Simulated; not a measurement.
Spin states of WF4, started square planar. Each multiplicity (1, 3) was relaxed separately from this start (or a copy with other small noise):

```xyz
5

W      0.0372     0.0351    -0.0069
F      2.1991    -0.0114    -0.0348
F      0.0229     2.1365    -0.0176
F     -2.2505     0.0101     0.0142
F     -0.0086    -2.1703     0.0450
```

Charge 0. Energies are electronic, without zero-point terms. Only these multiplicities were tried. The multiplicity alone is fixed; the spatial state is the one that the search reached.

Question: What spin state does PBE0/def2-TZVP with def2 ECPs (unrestricted) prefer here?

Answer: Singlet < triplet. The singlet lies lowest; the triplet follows 8.0 kcal/mol above it.

| state | ΔE (kcal/mol) | <S²> | point group | bonding | Hessian |
|---|---|---|---|---|---|
| singlet | 0.0 | 0.05 | D2d | same bonds, four-coordinate with largest angles of 161° and 161° | minimum |
| triplet | 8.0 | 2.01 | C2v | same bonds, four-coordinate with largest angles of 169° and 150° | minimum |

- singlet: distances W1–F2 1.827 Å, W1–F3 1.826 Å, W1–F4 1.827 Å, W1–F5 1.826 Å; angles at W1 91, 92, 92, 92, 161, 161°.
- triplet: distances W1–F2 1.824 Å, W1–F3 1.892 Å, W1–F4 1.824 Å, W1–F5 1.892 Å; angles at W1 91, 91, 91, 91, 150, 169°.

Spin–orbit coupling is left out, which matters for heavy atoms.
